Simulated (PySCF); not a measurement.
## A series of related compounds

GIAO PBE0/pcSseg-1 with x2c-TZVPall-2c (s decontracted) on the heavy atoms, X2C, PBE0-D3(BJ)/def2-SVP geometries, gas phase, PySCF. M is the heaviest atom of each compound, L the lightest kind of atom bonded to it; the spin change is spin–orbit less spin-free X2C; one conformer each, equivalent atoms averaged; a dash stands where the basis or a missing run makes a value unusable.

Known, with spin–orbit coupling:
```tsv
compound	M	σ(M), ppm	δ(M), ppm (reference)	L	σ(L), ppm	spin change at L, ppm	size of Vzz(M), au
trans-Pd(CN)2(CNMe)2	Pd	1290	-3133 (PdCl6(2-))	C	68.0	+13.9	0.95
```

Task: Fill in the table for: trans-PdCl2(CNMe)2; cis-PdH2(CNMe)2.

Result: 
| compound | M | σ(M), ppm | δ(M), ppm (reference) | L | σ(L), ppm | spin change at L, ppm | size of Vzz(M), au |
| --- | --- | --- | --- | --- | --- | --- | --- |
| trans-PdCl2(CNMe)2 | Pd | 471 | -2315 (PdCl6(2-)) | C | 39.7 | +15.7 | 1.02 |
| cis-PdH2(CNMe)2 | Pd | 1942 | -3783 (PdCl6(2-)) | H | 35.97 | +2.96 | 1.67 |

Timing: 6 timed runs behind this (inputs of 15 to 17 atoms) took 63 s to 4.6 min of wall time each (median 2.5 min), on one thread of AMD EPYC 9R45 or Intel Xeon Platinum 8488C. The hosts were shared, so the times are rough.
